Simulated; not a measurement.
`[SiH3]C1CC1` and `FCC1CC1` differ in one atom or group.

PBE0-D4/def2-TZVP geometries, multiplicity 1. Each molecule was computed in one conformer, which needn't be the lowest.

| property | `[SiH3]C1CC1` |
| --- | --- |
| HOMO energy (ωB97M-V/def2-TZVPP) / eV | -10.57 |
| HOMO–LUMO gap (PBE0/def2-TZVPP) / eV | 9.18 |
| size of the dipole moment (ωB97M-V/def2-TZVPP) / D | 0.96 |
| HOMO–LUMO gap (PBE/def2-TZVPP) / eV | 7.11 |
| size of the dipole moment (PBE/def2-TZVPP) / D | 1.01 |
| size of the dipole moment (B3LYP/def2-TZVPP) / D | 0.96 |

**Question.** What does the change do to each property? (Estimate.)

**Answer.** Computed: 
```tsv
property	`FCC1CC1`	shift
HOMO energy (ωB97M-V/def2-TZVPP) / eV	-10.77	-0.20
HOMO–LUMO gap (PBE0/def2-TZVPP) / eV	9.99	0.81
size of the dipole moment (ωB97M-V/def2-TZVPP) / D	1.91	0.95
HOMO–LUMO gap (PBE/def2-TZVPP) / eV	7.82	0.71
size of the dipole moment (PBE/def2-TZVPP) / D	1.80	0.79
size of the dipole moment (B3LYP/def2-TZVPP) / D	1.92	0.96
```

With PBE0 the HOMO falls by 0.15 eV and the LUMO rises by 0.66 eV, so the gap widens by about 0.81 eV. PBE moves the HOMO by -0.05 eV and ωB97M-V by -0.20 eV. Dipoles are sizes alone; their direction can turn.

B3LYP here is the variant with VWN-RPA as its local correlation; programs differ in this.

Positive LUMOs are unbound, so they and the gaps depend on the basis.

Wall-clock times of runs on species here (12 atoms): PBE0-D4/def2-TZVPP single point (2 runs), 2.6 to 3.4 s each; B97M-V/def2-TZVPP single point (2 runs), 8.5 to 10 s each; PBE0-D4/def2-TZVP relaxation (2 runs), 20 to 21 s each; PBE0-D4/def2-TZVP vibrational analysis (2 runs), 2.2 to 3.2 min each. They ran on 2 to 4 threads of AMD EPYC 7B13 or Arm Neoverse V1 (where recorded). Some hosts were shared, and the program was a development build.
